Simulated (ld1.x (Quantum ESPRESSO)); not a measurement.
**Building the TM potential for Eu (revPBE, scalar-relativistic).**

The input file (ld1.x (Quantum ESPRESSO) 7.5):

```
&input
   title='Eu', zed=63., rel=1, dft='REVPBE', iswitch=3,
   config='[Xe] 4f7 5d0.5 6s1.5 6p0',
   nld=4, rlderiv=3.75, eminld=-5.0, emaxld=5.0, deld=0.02
 /
 &inputp
   pseudotype=2, tm=.true., lloc=0,
   nlcc=.true., new_core_ps=.true.,
   file_pseudopw='Eu.UPF', file_wfcaegen='ae.wfc', file_wfcncgen='nc.wfc', file_beta='beta', file_chi='chi'
 /
4
5P  2  1   6.00   0.00  2.70  2.70  0.0
5D  3  2   0.50   0.00  3.45  3.45  0.0
4F  4  3   7.00   0.00  1.45  1.45  0.0
5S  1  0   2.00   0.00  1.60  1.60  0.0
 &test
   configts(1)='4f7 5s2 5p6 5d0.5 6s1.5 6p0'
 /
```

Command:

```bash
ld1.x < Eu.in > Eu.out
```

Resulting log (shortened: banner, matrices, multipoles, cross overlaps and the repeated all-electron block are left out):

```
Program LD1 v.7.5
     --------------------------- All-electron run ----------------------------

     Eu
     scalar relativistic calculation

     atomic number is 63.00
     dft =REVPBE   lsd =0 sic =0 latt =0  beta=0.20 tr2=1.0E-14
     Exchange-correlation= REVPBE
                           (   1   4   4   4   0   0   0)
     mesh =1261 r(mesh) = 100.16965 a.u. xmin = -7.00 dx = 0.01250
     1 Ry =  13.60569312 eV, c = 137.03599908

     n l     nl                  e(Ry)          e(Ha)          e(eV)
     1 0     1S 1( 2.00)     -3555.3053     -1777.6527    -48372.3932
     2 0     2S 1( 2.00)      -583.7943      -291.8972     -7942.9267
     2 1     2P 1( 6.00)      -520.0662      -260.0331     -7075.8605
     3 0     3S 1( 2.00)      -128.4409       -64.2205     -1747.5280
     3 1     3P 1( 6.00)      -108.6131       -54.3066     -1477.7570
     4 0     4S 1( 2.00)       -25.4708       -12.7354      -346.5474
     4 1     4P 1( 6.00)       -18.9502        -9.4751      -257.8311
     3 2     3D 1(10.00)       -82.1332       -41.0666     -1117.4792
     5 0     5S 1( 2.00)        -3.2396        -1.6198       -44.0770
     5 1     5P 1( 6.00)        -1.7074        -0.8537       -23.2303
     4 2     4D 1(10.00)        -9.8710        -4.9355      -134.3017
     4 3     4F 1( 7.00)        -0.1583        -0.0791        -2.1537
     5 2     5D 1( 0.50)        -0.0896        -0.0448        -1.2195
     6 0     6S 1( 1.50)        -0.2483        -0.1241        -3.3780
     6 1     6P 1( 0.00)        -0.0814        -0.0407        -1.1077

     final scf error:  1.3E-15 reached in  30 iterations

     Etot =  -21688.638929 Ry,  -10844.319464 Ha, -295088.965517 eV

     Ekin =   23237.855427 Ry,   11618.927713 Ha,  316167.129771 eV
     Encl =  -52868.461347 Ry,  -26434.230673 Ha, -719312.060970 eV
     Eh   =    8426.599032 Ry,    4213.299516 Ha,  114649.720504 eV
     Exc  =    -484.632041 Ry,    -242.316020 Ha,   -6593.754822 eV

     normalization and overlap integrals

     s(1S/1S) =  1.000000  <r> =   0.0223  <r2> =    0.0007  r(max) =   0.0142
     s(2S/2S) =  1.000000  <r> =   0.0951  <r2> =    0.0107  r(max) =   0.0806
     s(2P/2P) =  1.000000  <r> =   0.0839  <r2> =    0.0086  r(max) =   0.0652
     s(3S/3S) =  1.000000  <r> =   0.2495  <r2> =    0.0711  r(max) =   0.2275
     s(3P/3P) =  1.000000  <r> =   0.2480  <r2> =    0.0713  r(max) =   0.2247
     s(4S/4S) =  1.000000  <r> =   0.5660  <r2> =    0.3615  r(max) =   0.5256
     s(4P/4P) =  1.000000  <r> =   0.5993  <r2> =    0.4085  r(max) =   0.5526
     s(3D/3D) =  1.000000  <r> =   0.2259  <r2> =    0.0600  r(max) =   0.1839
     s(5S/5S) =  1.000000  <r> =   1.3822  <r2> =    2.1513  r(max) =   1.2298
     s(5P/5P) =  1.000000  <r> =   1.6329  <r2> =    3.0382  r(max) =   1.4111
     s(4D/4D) =  1.000000  <r> =   0.6540  <r2> =    0.4964  r(max) =   0.5737
     s(4F/4F) =  1.000001  <r> =   0.9826  <r2> =    1.3744  r(max) =   0.5956
     s(5D/5D) =  1.000000  <r> =   3.6098  <r2> =   16.9608  r(max) =   2.1855
     s(6S/6S) =  1.000000  <r> =   4.3705  <r2> =   21.8051  r(max) =   3.6946
     s(6P/6P) =  1.000000  <r> =   6.3770  <r2> =   47.2605  r(max) =   5.0499

     ------------------------ End of All-electron run ------------------------

     --------------------- Generating NC pseudopotential ---------------------

      Generating local pot.: lloc=0, matching radius rcloc =   1.6000

      Computing core charge for nlcc:

       r > 0.87 : true rho core
      Core charge pseudized with two Bessel functions
      Integrated core pseudo-charge :  27.09

      Wfc   5P  rcut= 2.669  Using Troullier-Martins method

      Wfc   5D  rcut= 3.428  Using Troullier-Martins method

      Wfc   4F  rcut= 1.465  Using Troullier-Martins method

     ------------------- End of pseudopotential generation -------------------

     Computing logarithmic derivative in   3.76457
     Computing logarithmic derivative in   3.76457
     Computing the partial wave expansion
       no projector for channel:   0
     R is outside the sphere for l=    1 j= 0.00
     R is outside the sphere for l=    2 j= 0.00
     R is outside the sphere for l=    3 j= 0.00

     ---------------------- Testing the pseudopotential ----------------------

     Eu
     scalar relativistic calculation

     atomic number is 63.00   valence charge is 17.00
     dft =REVPBE   lsd =0 sic =0 latt =0  beta=0.20 tr2=1.0E-14
     mesh =1261 r(mesh) = 100.16965 xmin = -7.00 dx = 0.01250

     n l     nl             e AE (Ry)        e PS (Ry)    De AE-PS (Ry)
     4 3     4F   1( 7.00)       -0.15830       -0.15829       -0.00000
     1 0     5S   1( 2.00)       -3.23960       -3.23962        0.00002
     2 1     5P   1( 6.00)       -1.70739       -1.70739       -0.00000
     3 2     5D   1( 0.50)       -0.08963       -0.08963       -0.00000
     2 0     6S   1( 1.50)       -0.24828       -0.25405        0.00577  !
     3 1     6P   1( 0.00)       -0.08142       -0.08263        0.00121

     eps = 9.4E-15  iter = 16

     Etot =  -21688.638929 Ry,  -10844.319464 Ha, -295088.965517 eV
     Etotps =  -280.657262 Ry,    -140.328631 Ha,   -3818.536577 eV

     Ekin =     184.722094 Ry,      92.361047 Ha,    2513.272123 eV
     Encl =    -368.703432 Ry,    -184.351716 Ha,   -5016.465746 eV
     Ehrt =     174.893075 Ry,      87.446538 Ha,    2379.541511 eV
     Ecxc =    -122.299803 Ry,     -61.149902 Ha,   -1663.973590 eV
     (Ecc =     -91.343890 Ry,     -45.671945 Ha,   -1242.796937 eV)
     Epseu=    -149.269196 Ry,     -74.634598 Ha,   -2030.910874 eV

     ---------------------- End of pseudopotential test ----------------------
```

ld1.x takes every shell without a wave as core, so the model core holds the 6s electrons as well and exchange and correlation see them twice. This cancels in the reference configuration, but the file is broken for other ones, and its errors say nothing about a proper core correction.

Generation and configuration tests took about 2 s on one core of a shared server CPU.
